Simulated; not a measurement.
Question: The mean radii <r> (bohr) of the occupied orbitals of an atom or ion are listed with their occupations. Calculated with a radial shooting solver on a logarithmic mesh with Libxc functionals: scalar-relativistic Kohn-Sham, PBE, spin-polarised, spherical densities, finite nucleus; Fermi nuclear charge, rms radius of each element as measured or else 0.836 A^(1/3) + 0.57 fm.

orbital  occ.      <r>
1s down     1  0.01087
1s up       1  0.01087
2s up       1  0.04559
2s down     1  0.04559
2p up       3  0.04466
2p down     3  0.04466
3s up       1   0.1184
3s down     1   0.1183
3p up       3   0.1262
3p down     3   0.1262
3d up       5   0.1159
3d down     5   0.1159
4s up       1   0.2528
4s down     1   0.2528
4p up       3   0.2792
4p down     3   0.2792
4d up       5   0.2881
4d down     5   0.2880
4f up       7   0.2752
4f down     7   0.2751
5s up       1   0.5014
5s down     1   0.5005
5p up       3   0.5685
5p down     3   0.5677
5d up       5   0.6341
5d down     5   0.6339
6s up       1   0.9571
6s down     1   0.9620
5f up       5   0.7287
6p up       3    1.101
6p down     3    1.108

Name the element and its charge. Open shells, if any, are filled with parallel spins first.

Answer: Z = 106, seaborgium, charge +15: Sg15+ in [Rn] 5f5. The 1s radius gives Z: for a bare nucleus <r> = (2 gamma + 1)/(2Z) with gamma = sqrt(1 - (Z/c)^2), 0.0107 bohr for Z = 106, and screening makes it slightly larger (0.01087 here). The occupations add up to 91, and the charge is Z minus that.

Timing: the run behind this needed 0.36 s on one thread (processor not recorded).
